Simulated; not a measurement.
A nudged elastic band was laid between two geometries of CH7NSi2 (11 atoms, charge 0, multiplicity 1).

Level of theory: RKS B3LYP-D4/STO-3G.

| Property | Result |
| --- | --- |
| movable images | 5 |
| climbing image | yes |
| spring | 5.0 eV/Å² |
| optimiser | quadratic models (default) |
| start path | IDPP |
| force threshold | 0.05 eV/Å |
| iteration limit | 60 |
| end points | relaxed |

Initial state:

```xyz
11
Properties=species:S:1:pos:R:3
N -1.496 1.199 -0.645
Si 0.175 0.686 -0.285
C 0.330 -0.498 1.172
Si 0.725 -1.418 -0.434
H -1.527 1.656 -1.594
H -1.769 1.980 0.008
H 1.194 1.723 -0.334
H -0.592 -0.780 1.688
H 1.139 -0.334 1.888
H 2.097 -1.831 -0.613
H -0.212 -2.442 -0.831
```

Final state:

```xyz
11
Properties=species:S:1:pos:R:3
N -1.315 1.578 -0.547
Si 0.249 0.767 -0.287
C 0.378 -0.370 1.201
Si 0.663 -1.383 -0.381
H -1.427 1.833 -1.563
H -2.104 0.901 -0.375
H 1.317 1.726 -0.470
H -0.539 -0.579 1.759
H 1.216 -0.226 1.888
H 1.988 -1.937 -0.551
H -0.361 -2.367 -0.652
```

Task: Which bonds break or form, and what moves?

Result: No bond is made or broken. The height of N1 over the plane of its neighbours goes from -0.45 to 0.44 Å.

Task: What energy profile does the band end with?

Result: It converged. The highest image is number 3 of 0 to 6, 0.051 eV above the first end and 0.122 eV above the last; the last end lies 0.071 eV below the first. A vibrational analysis at the climbing image gives one clearly imaginary mode, 372i cm⁻¹: a first-order saddle point. Limits of this set-up: minimal basis.

```
image  path coordinate (Å)  energy (eV)  height of N1 over the plane of its neighbours (Å)
    0                 0.00        0.000                                              -0.45
    1                 0.55        0.008                                              -0.44
    2                 1.10        0.012                                              -0.44
    3                 1.66        0.051                                              -0.07
    4                 1.92        0.003                                               0.21
    5                 2.18       -0.061                                               0.40
    6                 2.44       -0.071                                               0.44
```

Task: What is the geometry of the highest image?

Result: 
```xyz
11
Properties=species:S:1:pos:R:3:forces:R:3
N -1.273 1.400 -0.756 0.01 -0.02 0.00
Si 0.242 0.683 -0.362 0.02 -0.01 0.00
C 0.365 -0.388 1.176 0.00 0.00 0.00
Si 0.659 -1.470 -0.366 -0.01 0.01 0.01
H -1.356 2.283 -1.281 0.00 0.01 0.00
H -2.166 1.104 -0.334 -0.01 0.01 -0.01
H 1.306 1.632 -0.611 -0.01 0.01 0.00
H -0.558 -0.571 1.734 0.00 -0.01 0.00
H 1.196 -0.216 1.865 0.00 0.01 0.00
H 1.992 -2.020 -0.479 0.00 0.00 0.00
H -0.341 -2.495 -0.564 0.00 0.00 0.00
```

Task: What are the harmonic wavenumbers there?

Result: 372i, 106, 189, 249, 446, 536, 565, 632, 685, 735, 798, 885, 911, 967, 1042, 1077, 1090, 1119, 1616, 1770, 2620, 2641, 2676, 3354, 3489, 3737, 3923 cm⁻¹.

The band took 14 iterations and roughly 2.3 core-minutes.

Run time: 2.3 min on 1 thread of Arm Neoverse V1 (shared host), peak memory 0.1 GiB.
